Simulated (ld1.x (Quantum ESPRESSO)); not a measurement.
## Pseudopotential generation for Am: TM, LDA (PZ), scalar-relativistic.

* Element: americium (Am)
* Generator: ld1.x (Quantum ESPRESSO) 7.5
* Type: norm-conserving Troullier–Martins (Kleinman–Bylander form)
* Functional: LDA (PZ)
* Relativity: scalar-relativistic
* Frozen core: [Rn] 5f6
* Valence charge: 3
* Reference configuration: 6d1 7s2 7p0
* Partial waves: 7p (bound, empty): rc 3.55 bohr; 6d (bound): rc 3.65 bohr; 7s (bound): rc 3.10 bohr
* Local potential: the s channel
* Core correction: a·sin(br)/r model core, default radius (core density twice the valence density)

Poles of the logarithmic derivatives, all-electron (AE) and pseudo (PS). s: poles at 0.4, 4.4 (AE) and 0.4, 3.1 (PS) Ry. p: poles at -1.9, 1.4 (AE) and 1.1, 5.0 (PS) Ry. d: poles at 0.1, 3.1 (AE) and 0.1, 3.6 (PS) Ry. Test radius 3.96 bohr.

* Cutoffs needed: 10 Ry and 12 Ry (the cutoffs (Ry, on a coarse ladder) from which the occupation-weighted sum of valence levels, in a spherical-Bessel basis at the reference potential, stays within 10 and 1 mRy of its value at 400 Ry)
* Ghost test: no extra level below or beside the all-electron valence levels (p, d, s, f tested) (spherical-Bessel basis up to 400 Ry, 20 bohr box)
* Largest excitation error: -129 meV (all-electron minus pseudo) for 6d1 7s0 7p0, out of 7 test configurations

Timing: the run behind this needed 3.5 s on one thread (processor not recorded).
